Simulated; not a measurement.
The californium ion Cf77+, configuration [Ar] 3d3. All-electron calculation, scalar-relativistic Kohn-Sham, PBE, spin-unpolarised, spherical densities, point nucleus. Program: a radial shooting solver on a logarithmic mesh with Libxc functionals.

Normalised radial functions P(r) = r R(r), r in bohr:

r	1s	2s	3s
0.00116	3.9534	1.5553	0.7863
0.00165	4.8195	1.8685	0.9421
0.002346	5.7583	2.1816	1.0950
0.003336	6.6863	2.4382	1.2147
0.004705	7.4408	2.5418	1.2494
0.00669	7.8435	2.3562	1.1255
0.009513	7.6229	1.7020	0.7498
0.01353	6.6016	0.4437	0.0613
0.01923	4.8542	-1.3630	-0.8709
0.02735	2.8302	-3.2789	-1.7076
0.03858	1.2166	-4.4524	-1.8139
0.05485	0.3241	-4.1928	-0.6150
0.07799	0.0448	-2.6331	1.5795
0.1109	0.0024	-0.9894	3.1100
0.1577	0.0000	-0.1855	2.5915
0.2224	0.0000	-0.0143	1.0562
0.3163	0.0000	-0.0003	0.1712
0.4497	0.0000	0.0000	0.0081
0.6395	0.0000	0.0000	0.0001

1s: eigenvalue -142364 eV, 0 radial nodes, <r> = 0.0124 bohr, 90 % of the charge inside 0.0231 bohr. 2s: eigenvalue -32404 eV, 1 radial node at r = 0.0149 bohr, <r> = 0.0516 bohr, 90 % of the charge inside 0.0808 bohr. 3s: eigenvalue -12427.0 eV, 2 radial nodes at r = 0.0139, 0.0610 bohr, <r> = 0.129 bohr, 90 % of the charge inside 0.188 bohr.

Timing: the calculation behind this needed 0.08 s on one thread (processor not recorded).
